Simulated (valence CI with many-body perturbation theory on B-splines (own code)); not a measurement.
## Lr⁴⁰⁺: magnetic and hyperfine properties of the levels

Calculated by relativistic CI+MBPT: three valence electrons over a frozen Dirac-Fock core [Kr] 4d10 4f14, a basis of 11 s, 11 p, 9 d, 7 f, 5 g, 2 h, 1 i functions for each j, with the one-electron correlation potential Σ1 (screened to all orders), the two-electron term Σ2, the three-electron term Σ3, Breit, model QED; selected single and double excitations, second order for the rest (own B-spline code, finite nucleus).

The last digits are not significant, and no measured levels were compared; by estimate large intervals hold to a few tenths of a per cent, small ones and those within an open d or f shell to about a per cent. The list stops below the first excitations out of the core.

A/g_I is the dipole constant over the nuclear g factor μ/I (μ in nuclear magnetons, uniformly magnetised nucleus), B/Q the quadrupole constant per barn. Both hold the static response of the core; the bare values leave it out. Large factors of s and p1/2 electrons are usually good to 5 to 10 %; those of open d and f shells near neutrality can be off by tens of per cent, and small factors of p3/2, d and f electrons come from cancelling terms and can be off by a factor of two or in sign, in half-filled shells by more. B is blank for J = 1/2, where it vanishes, and for nearly pure S terms. Energies count from the lowest level.

Levels are named by their leading jj configuration (3d3/2^4 stands for four electrons in 3d with j = 3/2), which in mixed levels can hold well under half, so a name can repeat and another be missing. Letters in brackets count levels of one name in rising energy.

| Level | E (eV) | g | A/g_I (MHz) | A/g_I bare | B/Q (MHz/b) | B/Q bare |
| --- | --- | --- | --- | --- | --- | --- |
| (5s^2 5p1/2) J=1/2 | 0.00 | 0.660 | 1170000 | 1130000 |  |  |
| (5s 5p1/2^2) J=1/2 | 91.78 | 2.090 | 3110000 | 3000000 |  |  |
| (5s^2 5p3/2) J=3/2 | 154.64 | 1.330 | 55000 | 50800 | 132000 | 126000 |
| (5s 5p1/2 5p3/2) J=3/2 [a] | 235.84 | 1.636 | 621000 | 596000 | 108000 | 103000 |
| (5s 5p1/2 5p3/2) J=5/2 | 242.50 | 1.343 | 889000 | 855000 | 106000 | 101000 |
| (5s 5p1/2 5p3/2) J=3/2 [b] | 250.79 | 1.014 | 53900 | 50000 | 72900 | 69700 |
| (5s 5p1/2 5p3/2) J=1/2 | 251.48 | 1.284 | -1310000 | -1260000 |  |  |

The run behind this took 94 s of wall time on one thread of Arm Neoverse V1. The host was shared with other jobs, which can slow a run.
